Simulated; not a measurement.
Species: Rh IV. Configuration: [Kr] 4d6 (the NIST ground configuration).

Method: scalar-relativistic Kohn-Sham, B86b exchange with PBE correlation, spin-polarised, spherical densities, finite nucleus; open shells are filled with parallel spins first (spin-orbit coupling, left out, can overturn this in heavy ions); Fermi nuclear charge, rms radius 4.4945 fm; computed with a radial shooting solver on a logarithmic mesh with Libxc functionals.

Energy parts (eV):
total: -130140.565
kinetic: 134781.146
electron-nucleus: -312594.733
Hartree: 51431.729
exchange-correlation: -3758.707

Orbitals (lengths in bohr, moments of r in powers of bohr; r(max) is where P^2 peaks; r(90%) holds 90 % of the orbital's charge):
orbital	occ.	eigenvalue (eV)	r(max)	<r>	r(90%)
1s up	1	-23077.66	0.02117	0.03263	0.0585
1s down	1	-23077.67	0.02117	0.03263	0.0585
2s up	1	-3377.553	0.1198	0.1419	0.219
2s down	1	-3376.851	0.1198	0.1419	0.219
2p up	3	-3030.729	0.09576	0.1237	0.201
2p down	3	-3030.202	0.09575	0.1237	0.201
3s up	1	-633.7780	0.3514	0.3906	0.576
3s down	1	-633.4348	0.3514	0.3906	0.576
3p up	3	-519.7935	0.3446	0.3904	0.588
3p down	3	-519.3995	0.3447	0.3904	0.588
3d up	5	-337.6383	0.2913	0.3703	0.588
3d down	5	-337.0098	0.2915	0.3702	0.588
4s up	1	-119.8246	0.8809	0.9741	1.41
4s down	1	-116.7069	0.8777	0.9707	1.41
4p up	3	-87.4273	0.9418	1.065	1.57
4p down	3	-84.1487	0.9380	1.063	1.57
4d up	5	-40.8588	1.111	1.361	2.10
4d down	1	-37.5903	1.108	1.378	2.15

The highest occupied level is 4d down at -37.590 eV. Summed over all electrons, <r^2> = 26.25 bohr^2, which gives a Langevin (diamagnetic) susceptibility term of -20.8 x 10^-6 cm^3/mol. The spin density at the nucleus is -3.657 e/bohr^3 (1s -0.051, 2s -1.385, 3s 0.643, 4s -2.864). The electron density at the nucleus is 1.238e+05 e/bohr^3 (large components only). The density falls to 0.001 e/bohr^3 at r = 3.16 bohr.

Time and hardware: the calculation behind this needed 0.18 s on one thread (processor not recorded).
